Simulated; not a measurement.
The einsteinium ion Es28+, configuration [Xe] 4f14 5d3.

Method: Dirac Kohn-Sham, exchange-only PBE, spin-unpolarised, spherical densities, finite nucleus; open shells fill j = l - 1/2 first; Fermi nuclear charge, rms radius 5.85 fm (estimated from 0.836 A^(1/3) + 0.57 fm); computed with a radial shooting solver on a logarithmic mesh with Libxc functionals.

Energy parts (Ry):
| part | energy |
|---|---|
| total | -67296.5485 |
| kinetic | 86193.3953 |
| electron-nucleus | -173088.3796 |
| Hartree | 20625.7198 |
| exchange | -1027.2840 |

Orbitals (lengths in bohr, moments of r in powers of bohr; r(max) is where P^2 peaks):
1s1/2: occ. 2; eigenvalue (Ry) -10243.10; <r^2> 0.0002116; r(max) 0.007067; <1/r> 140.5
2s1/2: occ. 2; eigenvalue (Ry) -2014.511; <r^2> 0.003075; r(max) 0.04325; <1/r> 36.19
2p1/2: occ. 2; eigenvalue (Ry) -1952.309; <r^2> 0.002077; r(max) 0.03013; <1/r> 36.24
2p3/2: occ. 4; eigenvalue (Ry) -1544.420; <r^2> 0.003232; r(max) 0.04002; <1/r> 24.83
3s1/2: occ. 2; eigenvalue (Ry) -561.7026; <r^2> 0.01993; r(max) 0.1226; <1/r> 13.06
3p1/2: occ. 2; eigenvalue (Ry) -532.6902; <r^2> 0.01773; r(max) 0.1128; <1/r> 12.98
3p3/2: occ. 4; eigenvalue (Ry) -436.7338; <r^2> 0.02374; r(max) 0.1323; <1/r> 9.952
3d3/2: occ. 4; eigenvalue (Ry) -390.9936; <r^2> 0.01763; r(max) 0.1011; <1/r> 9.856
3d5/2: occ. 6; eigenvalue (Ry) -372.3922; <r^2> 0.01920; r(max) 0.1061; <1/r> 9.294
4s1/2: occ. 2; eigenvalue (Ry) -188.7843; <r^2> 0.09032; r(max) 0.2712; <1/r> 5.631
4p1/2: occ. 2; eigenvalue (Ry) -175.2738; <r^2> 0.08899; r(max) 0.2662; <1/r> 5.529
4p3/2: occ. 4; eigenvalue (Ry) -149.0193; <r^2> 0.1141; r(max) 0.3027; <1/r> 4.492
4d3/2: occ. 4; eigenvalue (Ry) -127.6382; <r^2> 0.1106; r(max) 0.2890; <1/r> 4.325
4d5/2: occ. 6; eigenvalue (Ry) -122.9077; <r^2> 0.1181; r(max) 0.2990; <1/r> 4.129
4f5/2: occ. 6; eigenvalue (Ry) -94.82403; <r^2> 0.1054; r(max) 0.2488; <1/r> 3.902
4f7/2: occ. 8; eigenvalue (Ry) -93.49527; <r^2> 0.1087; r(max) 0.2531; <1/r> 3.829
5s1/2: occ. 2; eigenvalue (Ry) -81.96354; <r^2> 0.3410; r(max) 0.5420; <1/r> 2.682
5p1/2: occ. 2; eigenvalue (Ry) -76.14967; <r^2> 0.3558; r(max) 0.5504; <1/r> 2.594
5p3/2: occ. 4; eigenvalue (Ry) -68.29012; <r^2> 0.4353; r(max) 0.6134; <1/r> 2.229
5d3/2: occ. 3; eigenvalue (Ry) -59.32537; <r^2> 0.4765; r(max) 0.6345; <1/r> 2.086
5d5/2: occ. 0; eigenvalue (Ry) -57.94910; <r^2> 0.5001; r(max) 0.6516; <1/r> 2.020

The highest occupied level is 5d3/2 at -807.16 eV. The electron density at the nucleus is 1.12e+07 e/bohr^3.

Timing: the run behind this took 0.15 s of wall time on one thread (processor not recorded).
